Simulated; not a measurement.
Reaction (formal exchange of groups at a Ga–O bond): `C[O][Ga]([NH2])[OH]` + `F/C=C/Br` → `[NH2][Ga]([OH])[Br]` + `CO/C=C/F`

Computed with an electronic-structure code on PBE0-D4/def2-TZVP structures; ΔE is electronic, products minus reactants. CCSD(T)/CBS is the MP2 limit (def2-TZVPP, def2-QZVPP) plus CCSD(T) − MP2 in def2-TZVPP, frozen cores. Double bonds are as drawn, so ΔE can hold a change between cis and trans. Functionals use def2-TZVPP. B3LYP here is the variant with VWN-RPA as its local correlation; programs differ in this. For Br, Ga outer-core shells are correlated without core-valence functions, which leaves a few kJ/mol of doubt a bond. Scalar relativity is left out up to krypton. One conformer a species, not always the lowest.

```tsv
level	ΔE (kJ/mol)	difference from CCSD(T)/CBS
PBE-D4	-78.9	-6.4
r2SCAN-D4	-82.2	-9.7
PBE0-D4	-84.7	-12.2
B3LYP-D4	-78.3	-5.8
ωB97X-V	-80.0	-7.5
ωB97M-V	-81.0	-8.5
B2PLYP	-74.6	-2.1
PBE	-79.0	-6.5
r2SCAN	-82.3	-9.8
PBE0	-84.8	-12.3
B3LYP	-78.5	-6.0
HF/def2-TZVPP	-91.8	-19.3
MP2/def2-TZVPP	-67.6	4.9
SCS-MP2/def2-TZVPP	-66.2	6.3
CCSD/def2-TZVPP	-72.8	-0.3
CCSD(T)/def2-TZVPP	-71.1	1.4
HF/def2-QZVPP	-90.2	-17.7
MP2/def2-QZVPP	-67.8	4.7
SCS-MP2/def2-QZVPP	-66.4	6.1
HF/CBS(def2)	-90.0	-17.5
MP2/CBS(def2)	-69.0	3.5
CCSD/CBS(def2)	-74.2	-1.7
CCSD(T)/CBS	-72.5	0
```

Largest T1 diagnostic among the species: 0.013.

In def2-TZVPP, CCSD(T) changes the Hartree–Fock value by +20.6 kJ/mol (the triples alone add +1.7 kJ/mol) and MP2 changes it by +24.2 kJ/mol. From PBE to PBE0 (25 % exact exchange), in def2-TZVPP and without D4, ΔE moves by −5.8 kJ/mol.

CCSD(T)/CBS has its own doubt, a few kJ/mol and more with outer-core shells, so smaller differences from it don't rank the levels.

Wall-clock times of runs on species here (6 to 11 atoms): PBE-D4/def2-TZVPP single point (4 runs), 1.1 to 2.9 s each; B3LYP-D4/def2-TZVPP single point (4 runs), 2.3 to 6 s each; wB97X-V/def2-TZVPP single point (4 runs), 3.2 to 10 s each; B97M-V/def2-TZVPP single point (3 runs), 3.1 to 13 s each; PBE0-D4/def2-TZVP relaxation (4 runs), 13 to 60 s each; PBE0-D4/def2-TZVP vibrational analysis (3 runs), 57 s to 3.4 min each. They ran on 2 to 4 threads of various Arm Neoverse and Intel Xeon processors. The hosts were shared, and the program was a development build.
